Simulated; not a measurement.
The first iterations of a band of C$_{2}$H$_{6}$ClFOSi (12 atoms, charge 0, multiplicity 1).

All numbers below come from an electronic-structure code, RKS PBE-D4/def2-SVP.

```yaml
movable_images: 5
climbing_image: yes
spring: 5.0 eV/Å²
optimiser: quadratic models (default)
start_path: through a guess of the saddle point
force_threshold: 0.05 eV/Å
iteration_limit: 60
end_points: relaxed
```

First end point:

```xyz
12
Properties=species:S:1:pos:R:3
C 0.887 0.274 -1.475
Si 0.490 0.472 0.333
F -0.334 1.887 0.528
Cl 2.220 0.593 1.483
C -0.702 -0.834 1.001
O -1.937 -0.699 0.291
H 1.364 1.186 -1.885
H 1.569 -0.584 -1.637
H -0.058 0.082 -2.024
H -0.819 -0.760 2.110
H -0.314 -1.856 0.800
H -2.290 0.185 0.508
```

Last end point:

```xyz
12
Properties=species:S:1:pos:R:3
C 1.186 0.283 -1.565
Si 0.429 0.334 0.138
F -0.893 1.417 0.164
Cl 1.828 1.349 1.363
C -0.486 -1.153 0.655
O -1.742 -0.558 1.485
H 1.651 1.252 -1.832
H 1.980 -0.492 -1.586
H 0.420 0.009 -2.316
H -0.049 -1.884 1.359
H -2.494 -1.001 1.044
H -1.753 0.389 1.127
```

| iteration | highest image above the first end (eV) | largest band force component (eV/Å) |
| --- | --- | --- |
| 1 | 9.008 | 35.052 |
| 2 | 4.473 | 4.608 |
| 3 | 3.781 | 3.498 |
| 4 | 3.191 | 2.434 |
| 5 | 3.128 | 1.942 |
| 6 | 3.113 | 1.223 |
| 7 | 3.106 | 1.500 |
| 8 | 3.103 | 0.768 |
| 9 | 3.100 | 0.385 |
| 10 | 3.145 | 0.826 |
| 11 | 3.154 | 0.331 |
| 12 | 3.194 | 0.610 |

Problem. Does the band converge within its limit, and where does its top end?

Solution. It converged. It ended after 36 iterations with the highest image 3.227 eV above the first end. The profile has 2 maxima (images 2, 5) with wells between them (image 3): this band takes more than one step, which may be the mechanism or a detour left from its start path. Neighbouring images differ by up to 2.9 eV, so the band resolves the path poorly. A vibrational analysis at the climbing image gives one clearly imaginary mode, 851i cm⁻¹: a first-order saddle point. The orbitals stay closed-shell, which can raise the energy where a bond breaks towards radicals; this wasn't checked here.

Run time: 8.8 min on 2 threads of Intel(R) Xeon(R) Platinum 8259CL CPU @ 2.50GHz (Skylake/Cascade Lake), with other jobs on the host, peak memory 0.2 GiB.
